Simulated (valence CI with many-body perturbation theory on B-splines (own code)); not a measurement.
## Hyperfine factors and g values of Lv13+

Method: valence CI with perturbative core correlation (CI+MBPT): three valence electrons over a frozen Dirac-Fock core [Rn] 5f14, radial functions for each j: 7 s, 7 p, 8 d, 6 f, 4 g, 1 h, with the one-electron correlation potential Σ1, the two-electron term Σ2, the three-electron term Σ3, Breit, model QED; selected CI, second order for the rest, scaled by the run's own slope (own B-spline code, finite nucleus).

No measured levels were compared; by estimate terms of the open shell hold to 2 to 4 % of their energy, and close levels can change places. Excitations out of the core, of the other parity, are not computed and may begin above about 47.6 eV (a cautious bound); beyond it only levels of the ground parity were kept, without lifetimes. The start configuration was taken from a lighter ion of the sequence.

A/g_I is the dipole constant over the nuclear g factor μ/I (μ in nuclear magnetons, uniformly magnetised nucleus), B/Q the quadrupole constant per barn. Both hold the static response of the core; the bare values leave it out. Large factors of s and p1/2 electrons are usually good to 5 to 10 %; those of open d and f shells near neutrality can be off by tens of per cent, and small factors of p3/2, d and f electrons come from cancelling terms and can be off by a factor of two or in sign, in half-filled shells by more. B is blank for J = 1/2, where it vanishes, and for nearly pure S terms. Energies count from the lowest level.

Levels are named by their leading jj configuration (3d3/2^4 stands for four electrons in 3d with j = 3/2), which in mixed levels can hold well under half, so a name can repeat and another be missing. Letters in brackets count levels of one name in rising energy.

```tsv
Level	E (cm⁻¹)	g	A/g_I (MHz)	A/g_I bare	B/Q (MHz/b)	B/Q bare
(6d3/2^3) J=3/2	0	0.708	7310	7730	-6510	-5920
(6d3/2^2 6d5/2) J=5/2 [a]	52961	1.058	1970	4290	-3650	-3540
(6d3/2^2 6d5/2) J=3/2	59313	1.193	-928	3100	-700	-616
(6d3/2^2 6d5/2) J=7/2	64662	1.054	1730	4620	2190	1320
(6d3/2^2 6d5/2) J=1/2	64957	1.818	-9270	-3720		
(6d3/2^2 6d5/2) J=9/2	65595	1.048	1780	4920	6270	4540
(6d3/2^2 6d5/2) J=5/2 [b]	90055	1.276	-1950	2610	10200	8290
(6d3/2 6d5/2^2) J=7/2 [a]	116620	1.116	1110	3270	-1230	-1150
(6d3/2 6d5/2^2) J=9/2	122040	1.142	467	3520	1500	719
(6d3/2 6d5/2^2) J=3/2 [a]	126440	1.135	-237	3610	-6110	-5210
(6d3/2 6d5/2^2) J=1/2	128340	1.516	-3340	-1020		
(6d3/2 6d5/2^2) J=5/2 [a]	131840	1.275	-954	936	7610	6640
(6d3/2 6d5/2^2) J=11/2	133140	1.090	1300	4070	13200	11300
(6d3/2 6d5/2^2) J=5/2 [b]	140380	1.104	1870	5310	-2440	-2150
(6d3/2 6d5/2^2) J=7/2 [b]	141860	1.097	954	4100	2950	2750
(6d3/2 6d5/2^2) J=3/2 [b]	162370	0.921	3420	6740	8040	6980
(6d5/2^3) J=9/2	185140	1.162	592	2910	908	916
(6d5/2^3) J=3/2	198800	1.104	897	2640	729	898
(6d5/2^3) J=5/2	211140	1.170	537	3070	729	835
(6d3/2^2 7s) J=3/2	242640	0.494	-118000	-106000	66.1	122
(6d3/2^2 7s) J=5/2	249730	1.041	121000	115000	83.0	62.5
(6d3/2^2 7s) J=1/2	271030	2.239	593000	554000		
(6d3/2 6d5/2 7s) J=7/2 [a]	303600	1.222	82000	78300	2360	1470
(6d3/2 6d5/2 7s) J=5/2 [a]	308600	1.114	-18600	-14600	606	-161
(6d3/2 6d5/2 7s) J=3/2 [a]	315140	1.574	102000	96000	5070	4030
(6d3/2 6d5/2 7s) J=5/2 [b]	319550	1.185	63100	60800	-2230	-2170
(6d3/2 6d5/2 7s) J=9/2	320020	1.199	70800	68400	13400	11200
(6d3/2 6d5/2 7s) J=3/2 [b]	327070	1.078	-20300	-16700	-4630	-4260
(6d3/2 6d5/2 7s) J=7/2 [b]	327470	0.957	-59700	-52300	13100	11500
(6d3/2 6d5/2 7s) J=1/2	332440	1.167	-181000	-168000		
(6d5/2^2 7s) J=9/2	372250	1.244	71200	67500	7720	6630
(6d5/2^2 7s) J=5/2	382370	1.343	126000	118000	-4160	-3430
(6d5/2^2 7s) J=7/2	384840	1.089	-66300	-59200	6320	5230
(6d5/2^2 7s) J=3/2	392260	1.117	-120000	-108000	-3320	-2970
(6d5/2^2 7s) J=1/2	413060	1.930	623000	577000		
(6d3/2 7s^2) J=3/2	514310	0.798	2710	6040	7590	7150
(6d5/2 7s^2) J=5/2	578770	1.199	2810	4210	7840	6370
```

Cost: the calculation behind this took 98 s of wall time on one thread of Intel Xeon at 2.3 GHz. The host was shared with other jobs, which can slow a run.
